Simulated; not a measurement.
Am66+, configuration [Ar] 3d10 4s1 (the NIST ground configuration). All-electron calculation, Dirac Kohn-Sham, LB94 model potential, spin-unpolarised, spherical densities, finite nucleus; Fermi nuclear charge, rms radius 5.9048 fm. Program: a radial shooting solver on a logarithmic mesh with Libxc functionals.

Spin-orbit splittings of the eigenvalues, e(l+1/2) - e(l-1/2), with zeta = 2 splitting/(2l+1) and mean radii in bohr:

shell  occ.  splitting (eV)  zeta (eV)  <r> j=l-1/2  <r> j=l+1/2
2p        6            4553       3036      0.04310      0.05369
3p        6            1102      734.9       0.1286       0.1463
3d       10           224.7      89.87       0.1254       0.1306

The calculation behind this needed 0.05 s of wall time on one thread (processor not recorded).
